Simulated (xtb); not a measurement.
xtb input (GFN-FF):

```bash
xtb mol.xyz --gfnff --opt tight --chrg 0 --uhf 0
```
mol.xyz:
```
7

C     -2.12565267    -0.30058535    -0.08880920
In    -0.00992723    -0.00162571    -0.00115092
F      1.36666043    -1.39175195     0.07052766
F      0.92717282     1.71705060     0.02713883
H     -2.32387470    -1.25613424    -0.56658204
H     -2.56976909     0.51583691    -0.65193232
H     -2.51050551    -0.30421861     0.92876597
```

Output:

```
           -------------------------------------------------
          |                Calculation Setup                |
           -------------------------------------------------

          ==================== Thresholds ====================
          CN  :   150.00000
          rep :   500.00000
          disp:  2500.00000
          HB1 :   250.00000
          HB2 :   450.00000

          Pauling EN used:
          Z : 1  EN :  2.20
          Z : 6  EN :  2.55
          Z : 9  EN :  3.98
          Z :49  EN :  1.78
          electric field strengths (au): 0.000

           -------------------------------------------------
          |           Force Field Initialization            |
           -------------------------------------------------

          distances ...
          ----------------------------------------
          generating topology and atomic info file ...
          pair mat ...
          computing topology distances matrix with Floyd-Warshall algo ...
          making topology EEQ charges ...
          #fragments for EEQ constrain: 1
          ----------------------------------------
          generating topology and atomic info file ...
          pair mat ...
          computing topology distances matrix with Floyd-Warshall algo ...
          making topology EEQ charges ...
          #fragments for EEQ constrain: 1
          rings ...
          # BATM   12
          # H in HB   3
          doing iterative Hueckel for 2 subsystem(s) ...

  atom   neighbors  erfCN metchar sp-hybrid imet pi  qest     coordinates
    1  C       4    3.48   0.00         3    0    0  -0.073   -4.016901   -0.568024   -0.167825
    2  In      3    2.78   0.04         2    1    0   0.281   -0.018760   -0.003072   -0.002175
    3  F       1    0.97   0.00         0    0    0  -0.237    2.582614   -2.630030    0.133278
    4  F       1    0.97   0.00         0    0    0  -0.237    1.752103    3.244755    0.051285
    5  H       1    0.98   0.01         0    0    0   0.089   -4.391487   -2.373750   -1.070685
    6  H       1    0.98   0.01         0    0    0   0.089   -4.856160    0.974790   -1.231974
    7  H       1    0.98   0.01         0    0    0   0.089   -4.744168   -0.574890    1.755113

          #atoms :   7
          #bonds :   6
          #angl  :   9
          #tors  :   6
          #nmol  :   1
          #optfrag :   1
           -------------------------------------------------
          |                   G F N - F F                   |
          |          A general generic force-field          |
          |                  Version 1.0.3                  |
           -------------------------------------------------
[...]
 model hessian                  ...        0 min,  0.000 sec (  7.334%)
 ANC generation                 ...        0 min,  0.000 sec (  8.198%)
 coordinate transformation      ...        0 min,  0.000 sec (  1.967%)
 single point calculation       ...        0 min,  0.000 sec ( 22.571%)
 optimization log               ...        0 min,  0.000 sec ( 14.239%)
 hessian update                 ...        0 min,  0.000 sec (  1.420%)
 rational function              ...        0 min,  0.000 sec ( 21.770%)

================
 final structure:
================
7
 xtb: 6.7.1
C           -2.03111322438429       -0.28666644226817       -0.07760148339914
In           0.10768712408268        0.01576313266397        0.01066153927292
F            1.18292785871128       -1.60313818382605        0.05631418716891
F            0.69409734713222        1.86916888486987        0.00794556483994
H           -2.25305361995655       -1.23405846262700       -0.55954286239554
H           -2.49699343756547        0.51400182729019       -0.64412417068824
H           -2.44944799801986       -0.29649910610281        0.92430520520115

 Bond Distances (Angstroems)
 ---------------------------
C1-In2=2.1619        C1-H5=1.0859         C1-H6=1.0858         C1-H7=1.0858         In2-C1=2.1619        In2-F3=1.9440
In2-F4=1.9440        F3-In2=1.9440        F4-In2=1.9440        H5-C1=1.0859         H6-C1=1.0858         H7-C1=1.0858
 C  H  Rav=1.0858 sigma=0.0000  Rmin=1.0858  Rmax=1.0859     3
 In C  Rav=2.1619 sigma=0.0000  Rmin=2.1619  Rmax=2.1619     1
 In F  Rav=1.9440 sigma=0.0000  Rmin=1.9440  Rmax=1.9440     2

 selected bond angles (degree)
 --------------------
H5-C1-In2=110.02               H6-C1-In2=110.04               H6-C1-H5=108.91                H7-C1-In2=110.17
H7-C1-H5=108.84                H7-C1-H6=108.83                F3-In2-C1=115.57               F4-In2-C1=115.58
F4-In2-F3=128.84

 selected dihedral angles (degree)
 ---------------------------------
F3-In2-C1-H5=332.38           F3-In2-C1-H6=212.37           F3-In2-C1-H7= 92.37           F4-In2-C1-H5=151.54
F4-In2-C1-H6= 31.54           F4-In2-C1-H7=271.54
           -------------------------------------------------
          |                Final Singlepoint                |
           -------------------------------------------------
         :::::::::::::::::::::::::::::::::::::::::::::::::::::
         ::                     SUMMARY                     ::
         :::::::::::::::::::::::::::::::::::::::::::::::::::::
         :: total energy              -0.806984113177 Eh    ::
         :: gradient norm              0.000081162226 Eh/a0 ::
         ::.................................................::
         :: bond energy               -0.788692372485 Eh    ::
         :: angle energy               0.000325467235 Eh    ::
         :: torsion energy             0.000144150542 Eh    ::
         :: repulsion energy           0.032562320037 Eh    ::
         :: electrostat energy        -0.049420965530 Eh    ::
         :: dispersion energy         -0.001880971866 Eh    ::
         :: HB energy                  0.000000000000 Eh    ::
         :: XB energy                  0.000000000000 Eh    ::
         :: bonded atm energy         -0.000021741111 Eh    ::
         :: external energy            0.000000000000 Eh    ::
         :: add. restraining           0.000000000000 Eh    ::
         :: total charge              -0.000000000000 e     ::
         :::::::::::::::::::::::::::::::::::::::::::::::::::::

           -------------------------------------------------
          |                Property Printout                |
           -------------------------------------------------

molecular dipole:
                 x           y           z       tot (Debye)
 q only:       -1.661      -0.235      -0.060       4.265
           -------------------------------------------------
          |                Geometry Summary                 |
           -------------------------------------------------

      molecular mass/u    :      167.8494511
   center of mass at/Å    :        0.0975462       0.0142768       0.0073360
  moments of inertia/u·Å² :        0.1038804E+03   0.1199714E+03   0.2207026E+03
rotational constants/cm⁻¹ :        0.1622792E+00   0.1405138E+00   0.7638167E-01

 * 6 selected distances

     #   Z          #   Z                                           value/Å
     1   6 C        2  49 In                                      2.1618792 (max)
     2  49 In       3   9 F                                       1.9439828
     2  49 In       4   9 F                                       1.9439645
     1   6 C        5   1 H                                       1.0858531
     1   6 C        6   1 H                                       1.0858463
     1   6 C        7   1 H                                       1.0857799 (min)

 * 3 distinct bonds (by element types)

   Z      Z             #   av. dist./Å        max./Å        min./Å
   1 H    6 C           3     1.0858264     1.0858531     1.0857799
   6 C   49 In          1     2.1618792     2.1618792     2.1618792
   9 F   49 In          2     1.9439736     1.9439828     1.9439645
Note: The following floating-point exceptions are signalling: IEEE_UNDERFLOW_FLAG IEEE_DENORMAL
normal termination of xtb

optimized geometry written to: xtbopt.xyz

           -------------------------------------------------
          | TOTAL ENERGY               -0.806984113177 Eh   |
          | GRADIENT NORM               0.000081162226 Eh/α |
           -------------------------------------------------
########################################################################
[WARNING] Runtime exception occurred
-1- gfnff_setup: Could not read topology file.
########################################################################

------------------------------------------------------------------------
------------------------------------------------------------------------
 total:
 SCF:
 ANC optimizer:
```
